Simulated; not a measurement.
```yaml
crystal:
  periodic: [false, false, false]
  atoms:
    - {symbol: Pd, position_ang: [0.000517, 0.000285, -0.005606]}
    - {symbol: Br, position_ang: [2.463992, -0.177425, 0.053883]}
    - {symbol: P, position_ang: [0.048727, 2.326192, 0.000422]}
    - {symbol: C, position_ang: [-0.797268, 3.048240, 1.463072]}
    - {symbol: C, position_ang: [1.686404, 3.158640, -0.012906]}
    - {symbol: C, position_ang: [-0.822671, 3.058713, -1.442178]}
    - {symbol: H, position_ang: [-0.817092, 4.156330, 1.406887]}
    - {symbol: H, position_ang: [-0.262128, 2.732819, 2.380397]}
    - {symbol: H, position_ang: [-1.827967, 2.644052, 1.497861]}
    - {symbol: H, position_ang: [2.267679, 2.837645, 0.872588]}
    - {symbol: H, position_ang: [2.250445, 2.842046, -0.911140]}
    - {symbol: H, position_ang: [1.557872, 4.260792, -0.009826]}
    - {symbol: H, position_ang: [-0.304506, 2.749137, -2.371205]}
    - {symbol: H, position_ang: [-1.854343, 2.656146, -1.461937]}
    - {symbol: H, position_ang: [-0.838868, 4.166369, -1.377322]}
    - {symbol: Br, position_ang: [-2.463075, 0.186047, -0.025342]}
    - {symbol: P, position_ang: [-0.048355, -2.326141, -0.007838]}
    - {symbol: C, position_ang: [-1.683617, -3.159339, -0.090046]}
    - {symbol: C, position_ang: [0.881758, -3.060034, -1.412614]}
    - {symbol: C, position_ang: [0.735056, -3.048165, 1.489314]}
    - {symbol: H, position_ang: [-1.554604, -4.261433, -0.083972]}
    - {symbol: H, position_ang: [-2.210342, -2.841259, -1.010143]}
    - {symbol: H, position_ang: [-2.301001, -2.840296, 0.771364]}
    - {symbol: H, position_ang: [0.403863, -2.749773, -2.362791]}
    - {symbol: H, position_ang: [1.913981, -2.659065, -1.388972]}
    - {symbol: H, position_ang: [0.893085, -4.167712, -1.346751]}
    - {symbol: H, position_ang: [1.763532, -2.644337, 1.566998]}
    - {symbol: H, position_ang: [0.161905, -2.732168, 2.383180]}
    - {symbol: H, position_ang: [0.757010, -4.156285, 1.434605]}
basis:
  gaussian: {orbitals: STO-3G}
magnetization: {spin_polarized: true, initial_magnetization: 2}
hamiltonian: {xc: {name: r2SCAN0}, dispersion: d4}
scf: {omitted_lower_state_checks: [starts]}
output: {forces: true}
```

```sh
$ dft run in.yaml --threads 6 --pin off --events-out ev --progress --plain --max-ram 7833MiB
```

It prints (some lines left out):

```
Functional definition: r2SCAN0
1599 factors; integrals over basis functions are off by at most 1.7e-4 eV
mean field evaluation 1: about -296479.5428 eV, gradient 1.8e1 eV
mean field evaluation 2: about -296481.5146 eV, gradient 1.2e1 eV
mean field evaluation 4: about -296482.6180 eV, gradient 4.7e-1 eV
mean field evaluation 8: about -296482.5522 eV, gradient 3.5e-2 eV
mean field evaluation 16: about -296482.5523 eV, gradient 8.3e-4 eV
mean field -296482.55235004 eV, -10895.5328357720 hartree, gradient 2.7e-6 eV, S^2 2.003829; 0 other end points of the search recorded, 0 dependent functions left out
reference -296482.55235962 eV, -10895.5328361243 hartree; 101, 99 occupied and 28, 30 virtual orbitals, 1599 factors
Total energy: -296482.92632279 eV, -10895.5465790171 hartree
Atom 0 at     0.000517     0.000285    -0.005606 Å, force     0.000173    -0.007663     0.037046 eV/Å
Atom 1 at     2.463992    -0.177425     0.053883 Å, force     0.224165    -0.052241     0.029153 eV/Å
Atom 2 at     0.048727     2.326192     0.000422 Å, force     0.285520     0.537083    -0.057306 eV/Å
Atom 3 at    -0.797268     3.048240     1.463072 Å, force    -0.189418     0.469363     0.306601 eV/Å
Atom 4 at     1.686404     3.158640    -0.012906 Å, force     0.347200     0.564855    -0.001493 eV/Å
Atom 5 at    -0.822671     3.058713    -1.442178 Å, force    -0.187823     0.501762    -0.297164 eV/Å
Atom 6 at    -0.817092     4.156330     1.406887 Å, force    -0.083568    -0.707390     0.154233 eV/Å
Atom 7 at    -0.262128     2.732819     2.380397 Å, force    -0.349967     0.268957    -0.560048 eV/Å
Atom 8 at    -1.827967     2.644052     1.497861 Å, force     0.596302     0.304312    -0.011432 eV/Å
Atom 9 at     2.267679     2.837645     0.872588 Å, force    -0.382903     0.274224    -0.516382 eV/Å
Atom 10 at     2.250445     2.842046    -0.911140 Å, force    -0.374942     0.274348     0.526575 eV/Å
Atom 11 at     1.557872     4.260792    -0.009826 Å, force     0.291232    -0.668626    -0.001254 eV/Å
Atom 12 at    -0.304506     2.749137    -2.371205 Å, force    -0.336807     0.265519     0.573476 eV/Å
Atom 13 at    -1.854343     2.656146    -1.461937 Å, force     0.596868     0.294232     0.010509 eV/Å
Atom 14 at    -0.838868     4.166369    -1.377322 Å, force    -0.094135    -0.702692    -0.165775 eV/Å
Atom 15 at    -2.463075     0.186047    -0.025342 Å, force    -0.229217     0.034449     0.021015 eV/Å
Atom 16 at    -0.048355    -2.326141    -0.007838 Å, force    -0.285032    -0.528436    -0.076620 eV/Å
Atom 17 at    -1.683617    -3.159339    -0.090046 Å, force    -0.350555    -0.555346    -0.015045 eV/Å
Atom 18 at     0.881758    -3.060034    -1.412614 Å, force     0.204114    -0.497374    -0.286402 eV/Å
Atom 19 at     0.735056    -3.048165     1.489314 Å, force     0.180002    -0.464711     0.310507 eV/Å
Atom 20 at    -1.554604    -4.261433    -0.083972 Å, force    -0.291666     0.669931    -0.011153 eV/Å
Atom 21 at    -2.210342    -2.841259    -1.010143 Å, force     0.352329    -0.276503     0.539825 eV/Å
Atom 22 at    -2.301001    -2.840296     0.771364 Å, force     0.402362    -0.273280    -0.499588 eV/Å
Atom 23 at     0.403863    -2.749773    -2.362791 Å, force     0.310731    -0.265959     0.589638 eV/Å
Atom 24 at     1.913981    -2.659065    -1.388972 Å, force    -0.596394    -0.294409    -0.016067 eV/Å
Atom 25 at     0.893085    -4.167712    -1.346751 Å, force     0.104219     0.703734    -0.162855 eV/Å
Atom 26 at     1.763532    -2.644337     1.566998 Å, force    -0.594165    -0.307054    -0.031609 eV/Å
Atom 27 at     0.161905    -2.732168     2.383180 Å, force     0.374372    -0.268544    -0.544401 eV/Å
Atom 28 at     0.757010    -4.156285     1.434605 Å, force     0.077003     0.707459     0.156013 eV/Å
Dipole moment:    -0.000331    -0.004368    -0.004731 e Å
Checks for a lower state left out: starts
```

It took 66 s on 6 threads of Intel Xeon on a shared host, peak host memory 1.4 GiB.
